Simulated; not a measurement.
Basis sets compared for CuBr2(NCMe)2 (C4H6Br2CuN2). Charge 0, multiplicity 2. Geometry PBE-D4/def2-SVP. The program on 4 threads of Arm Neoverse V2 on a shared host; times are rough, and most runs start from earlier orbitals.

```xyz
15

Cu   -0.922   -0.648    0.614
Br   -3.252   -0.793    0.321
N    -0.462   -0.615   -1.369
C    -0.616   -0.794   -2.513
C    -0.876   -1.034   -3.920
H    -1.925   -1.374   -4.045
H    -0.196   -1.817   -4.313
H    -0.729   -0.104   -4.505
Br   -0.763   -2.180    2.395
N     0.426    0.679    1.364
C     1.091    1.189    2.177
C     1.899    1.763    3.237
H     2.936    1.939    2.888
H     1.922    1.062    4.096
H     1.467    2.727    3.573
```

Binding counts from free atoms (Cu doublet, Br doublet, N quartet, C triplet, H doublet) in the same basis, without a counterpoise term.

| level | functions | energy (Eh) | HOMO (eV) | LUMO (eV) | binding per atom (eV) | wall time |
| --- | --- | --- | --- | --- | --- | --- |
| PBE-D4/def2-SVP | 209 | -7052.0581 | -4.81 | -4.18 | 4.24 | 5.5 s |
| PBE0-D4/def2-SVP | 209 | -7052.2466 | -5.91 | -3.30 | 4.09 | 13 s |

Task: Estimate the rows for PBE-D4/def2-TZVP (with forces), PBE0-D4/def2-TZVP.

Result: 
```csv
level,functions,energy (Eh),HOMO (eV),LUMO (eV),binding per atom (eV),wall time
PBE-D4/def2-TZVP (with forces),363,-7053.2243,-5.13,-4.48,4.16,13 s
PBE0-D4/def2-TZVP,363,-7053.4000,-6.18,-3.48,4.02,32 s
```
